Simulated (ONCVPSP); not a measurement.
u(r) = r·R(r): atom against pseudo-atom (thorium)

Columns: radius, all-electron u(r) and pseudo u(r) of the 6d shell (level -3.62 eV) of thorium in the configuration [Xe] 4f14 5d10 6s2 6p6 6d2 7s1.5 7p0.5; PBE, scalar-relativistic, ONCV scheme, ONCVPSP 4.0.1.

```json
{"r (bohr)": "0.195", "all-electron": "0.0883", "pseudo": "0.0016"}
{"r (bohr)": "0.390", "all-electron": "0.0695", "pseudo": "0.0126"}
{"r (bohr)": "0.585", "all-electron": "-0.2264", "pseudo": "0.0402"}
{"r (bohr)": "0.780", "all-electron": "-0.2826", "pseudo": "0.0880"}
{"r (bohr)": "0.975", "all-electron": "-0.1501", "pseudo": "0.1555"}
{"r (bohr)": "1.170", "all-electron": "0.0467", "pseudo": "0.2382"}
{"r (bohr)": "1.365", "all-electron": "0.2357", "pseudo": "0.3287"}
{"r (bohr)": "1.560", "all-electron": "0.3885", "pseudo": "0.4180"}
{"r (bohr)": "1.755", "all-electron": "0.4989", "pseudo": "0.4976"}
{"r (bohr)": "1.950", "all-electron": "0.5702", "pseudo": "0.5608"}
{"r (bohr)": "2.145", "all-electron": "0.6098", "pseudo": "0.6039"}
{"r (bohr)": "2.340", "all-electron": "0.6252", "pseudo": "0.6260"}
{"r (bohr)": "2.535", "all-electron": "0.6232", "pseudo": "0.6292"}
{"r (bohr)": "2.730", "all-electron": "0.6092", "pseudo": "0.6170"}
{"r (bohr)": "2.925", "all-electron": "0.5872", "pseudo": "0.5939"}
{"r (bohr)": "3.120", "all-electron": "0.5602", "pseudo": "0.5645"}
{"r (bohr)": "3.315", "all-electron": "0.5303", "pseudo": "0.5323"}
{"r (bohr)": "3.510", "all-electron": "0.4989", "pseudo": "0.4997"}
{"r (bohr)": "3.705", "all-electron": "0.4672", "pseudo": "0.4674"}
{"r (bohr)": "3.900", "all-electron": "0.4356", "pseudo": "0.4358"}
{"r (bohr)": "4.095", "all-electron": "0.4047", "pseudo": "0.4049"}
{"r (bohr)": "4.290", "all-electron": "0.3749", "pseudo": "0.3751"}
{"r (bohr)": "4.485", "all-electron": "0.3463", "pseudo": "0.3465"}
{"r (bohr)": "4.680", "all-electron": "0.3191", "pseudo": "0.3193"}
{"r (bohr)": "4.875", "all-electron": "0.2935", "pseudo": "0.2936"}
{"r (bohr)": "5.070", "all-electron": "0.2693", "pseudo": "0.2695"}
```

Task: How many radial nodes do the two functions have?

Result: The all-electron 6d function has n − l − 1 = 3 (the table is too coarse to show those close to the nucleus); the pseudo-wave has 0, since the states of the same l below it are removed with the core.

Task: At about which radius was the pseudo-wave matched?

Result: 3.90 bohr, where the columns begin to agree (steps of 0.20 bohr).

Task: Is the pseudo-wave norm-conserving?

Result: Yes: the ONCV scheme keeps the norm inside the radius equal to the all-electron one, which fixes the energy derivative of the logarithmic derivative at the level.

Timing: the ONCVPSP run behind this needed 9.2 s of wall time on one thread (processor not recorded).
